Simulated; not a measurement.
Reactions of AlFGeH$_{6}$Si (`F[SiH]([AlH2])[GeH3]`).

Gas-phase electronic energies from the program, PBE0-D4/def2-TZVP geometries. CCSD(T)/CBS adds triple-zeta CCSD(T) − MP2 to the extrapolated MP2 energy (def2 sets, frozen cores). This one scheme is used for every species. DFT in def2-TZVPP. For Ge outer-core shells are correlated without core-valence functions, which leaves a few kJ/mol of doubt a bond. Scalar relativity is left out up to krypton. Each species was taken in one conformer, which may not be the lowest. Close contacts that the SMILES don't draw, and that count in the energies: S···Al 2.53 Å in `F[SiH]([AlH2])S`.

```
                                                                             reaction  MP2/CBS(def2) (kJ/mol)  r2SCAN-D4 (kJ/mol)
`F[SiH]([AlH2])[GeH3]` + `N[Si]1(Cl)CO1` → `[AlH2][NH][Si]1(Cl)CO1` + `F[SiH2][GeH3]`                    -119                -105
                                  `F[SiH]([AlH2])[GeH3]` → `F[SiH2][AlH2]` + `[GeH2]`                     201                 206
                   `F[SiH]([AlH2])[GeH3]` + ethylene → `C=C[SiH](F)[GeH3]` + `[AlH3]`                     -16                  -4
             `F[SiH]([AlH2])[GeH3]` + `[SiH3]S` → `[SiH3][S][GeH3]` + `F[SiH2][AlH2]`                     -41                 -29
                          `F[SiH]([AlH2])[GeH3]` + H–F → `F[SiH](F)[GeH3]` + `[AlH3]`                    -150                -146
                            `F[SiH]([AlH2])[GeH3]` + `BO` → `OB[SiH](F)[AlH2]` + GeH₄                      43                  35
                              `F[SiH]([AlH2])[GeH3]` + H₂S → `F[SiH]([AlH2])S` + GeH₄                     -63                 -66
       `F[SiH]([AlH2])[GeH3]` + `C=C[SiH2]S` → `C=C[SiH2][S][AlH2]` + `F[SiH2][GeH3]`                    -143                -128
                             `F[SiH]([AlH2])[GeH3]` + H₂ → `[AlH2][SiH2][GeH3]` + H–F                      87                  90
                          `F[SiH]([AlH2])[GeH3]` + CH₄ → `C[SiH](F)[GeH3]` + `[AlH3]`                      -7                   4
```

(1) Give the CCSD(T)/CBS values in the same order. (An estimate is asked.)

Largest T1 diagnostic: 0.014, for `OB[SiH](F)[AlH2]`.

## Answers

(1) The program gave: -110, 188, -7, -33, -144, 39, -55, -131, 83, -1 kJ/mol.

Wall times of runs on species here (2 to 12 atoms): PBE0-D4/def2-TZVPP single point (24 runs), 0.05 to 4.7 s each on 2 to 4 threads, plus one NVIDIA H100 GPU for one of the runs; r2SCAN-D4/def2-TZVPP single point (24 runs), 0.2 to 7.5 s each on 2 to 4 threads, plus one NVIDIA H100 GPU for one of the runs; CCSD(T)/def2-TZVPP single point (24 runs), 0.1 s to 3.9 min each on 2 to 4 threads, plus one NVIDIA H100 GPU for one of the runs; PBE0-D4/def2-TZVP vibrational analysis (21 runs), 0.15 s to 3.6 min each on 2 to 4 threads, plus one NVIDIA H100 GPU for one of the runs. They ran on various AMD EPYC, Arm Neoverse and Intel Xeon processors (where recorded). Some hosts and some GPUs were shared with other jobs. The program was a development build.
